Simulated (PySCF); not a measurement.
# Calculated NMR data

One conformer, no solvent model, one averaged value for each set of equivalent atoms, relativity neglected. Geometry from GFN2-xTB; NMR shieldings at PBE0/pcSseg-1/GIAO; PySCF 2.14.

References, each an isolated molecule treated in the same way: TMS for ¹H (σ = 31.72 ppm) and ¹³C (σ = 186.93 ppm). Splittings of carbon signals by F and P are missing where no couplings were computed. Where no couplings were computed, multiplicities follow the n + 1 count of equivalent neighbours, and m marks all less simple cases (inequivalent or close neighbours, rings, F or P nearby). Shifts are as computed. Against solution values, carbons near 30 ppm lie about +3 ppm off and those near 130 ppm about +5 ppm. Of 1211 compounds with measured shifts, 218 miss one by over three times the rms of a fit or turn the order of signals round; such compounds aren't used in these exercises.

**1.** `C/C(=C/CC(F)(F)F)CF`, C₆H₈F₄. ¹H NMR (600 MHz, computed): δ 5.99 (m, 1H), 5.21 (m, 2H), 3.13 (m, 2H), 1.95 (s, 3H). ¹³C{¹H} NMR (computed): δ 146.8, 135.3, 129.9, 85.4, 39.0, 26.7.

**2.** `c1(C)cpccc1C=O`, C₇H₇OP. ¹H NMR (600 MHz, computed): δ 10.84 (s, 1H), 9.30 (m, 1H), 9.10 (m, 1H), 8.99 (m, 1H), 3.03 (s, 3H). ¹³C{¹H} NMR (computed): δ 195.0, 167.1, 163.4, 149.4, 138.2, 135.3, 25.6.

Time and hardware: of two timed runs behind this (PBE0/pcSseg-1 NMR shielding; inputs of 16 to 18 atoms), the shorter took 33 s of wall time and the longer 2 min, on one thread (processor not recorded).
